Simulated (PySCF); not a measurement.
C₃H₆F₂O₂Si.
Bonds: O1–C2 (double), C2–C3, C3–C4, C4–F5, C4–F6, C2–O7, O7–Si8. Hydrogens: H9, H10 on C3; H11 on C4; H12, H13, H14 on Si8.

The closed-shell SCF was solved with PySCF and density fitting under several settings on one GFN2-xTB geometry (grid level 2 and gas phase unless stated).

```tsv
settings	basis functions	SCF cycles	E (Eh)	HOMO (eV)	LUMO (eV)	dipole (D)
PBE0/pcSseg-1	173	14	-756.9405	-8.64	-0.34	2.97
CAM-B3LYP/def2-SVPD	224	13	-757.0438	-10.23	0.59	3.08
WP04/IGLO-II, start guess vsap, energy threshold 1e-06 Eh	225	12	-770.0975	-9.70	-2.69	3.17
```

Task: Estimate the rows for these settings: (1) LDA/def2-SVP, IEF-PCM dimethylsulfoxide; (2) BLYP/6-31G, fitting basis def2-universal-jkfit.

Result: 
```json
{"settings": "LDA/def2-SVP, IEF-PCM dimethylsulfoxide", "basis functions": "146", "SCF cycles": "15", "E (Eh)": "-752.6027", "HOMO (eV)": "-6.90", "LUMO (eV)": "-1.40", "dipole (D)": "3.21"}
{"settings": "BLYP/6-31G, fitting basis def2-universal-jkfit", "basis functions": "88", "SCF cycles": "12", "E (Eh)": "-757.2892", "HOMO (eV)": "-6.56", "LUMO (eV)": "-1.11", "dipole (D)": "3.11"}
```

Task: Over all rows, what range does the HOMO–LUMO gap span?

Result: From 5.45 eV (BLYP/6-31G, fitting basis def2-universal-jkfit) to 10.82 eV (CAM-B3LYP/def2-SVPD). The functional of the narrowest has no exact exchange, that of the widest range-separated exact exchange.

Task: And the dipole moment?

Result: From 2.97 D (PBE0/pcSseg-1) to 3.21 D (LDA/def2-SVP, IEF-PCM dimethylsulfoxide); the largest is 1.08 times the smallest, and the median is 3.11 D.

Cycle counts include a coarse-grid stage where the run had one. WP04 was designed for NMR shieldings or shifts; total energies of different functionals aren't comparable. The species at its GFN2-xTB geometry (one conformer only).

Shape of the structure used: `[O:1]=[C:2]([CH2:3][CH:4]([F:5])[F:6])[O:7][SiH3:8]`: O1–C2–C3–C4 -28°, C2–C3–C4–F5 -80°, O1–C2–O7–Si8 1°.

Wall time of the runs with 14 atoms in the input: LDA/def2-SVP indirect spin-spin coupling, 7.7 s; BLYP/6-31G NMR shielding, 13 s; WP04/IGLO-II NMR shielding, 28 s; PBE0/pcSseg-1 NMR shielding, 61 s; TDDFT CAM-B3LYP/def2-SVPD, 62 s. They ran on one thread of various Arm Neoverse and Intel Xeon processors. This isn't a like-for-like benchmark. The hosts were shared with other jobs, which can slow a run.
